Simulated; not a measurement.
The gradient vanishes at this geometry of MoH5.

```xyz
6

Mo     0.0000     0.0000     0.2814
H      0.0000     0.0000     1.9974
H      1.4428     0.0000    -0.5697
H      0.0000     1.4428    -0.5697
H     -1.4428     0.0000    -0.5697
H      0.0000    -1.4428    -0.5697
```
Charge 0, spin multiplicity 2.

**Question.** Minimum or saddle, according to PBE/def2-TZVP with def2 ECPs, unrestricted?

**Answer.** Saddle of order 2, 260i, 260i cm⁻¹. Vibrational wavenumbers (cm⁻¹): 260i, 260i, 635, 877, 877, 908, 927, 1849, 1892, 1940, 1940, 1961. The lowest imaginary mode moves mainly H4, H6. Stepping along it and relaxing lowers the energy by 1.71 kcal/mol: the bonds are kept, in a shape that is five-coordinate with largest angles of 121° and 121° (that point against this one: sorted bond angles differing by up to 30°), and the point group is then C2v (minimum). At the final point <S²> = 0.76. Spin–orbit coupling is left out, which matters for heavy atoms. The multiplicity was held at 2; other spin states were not compared, and one may lie lower.
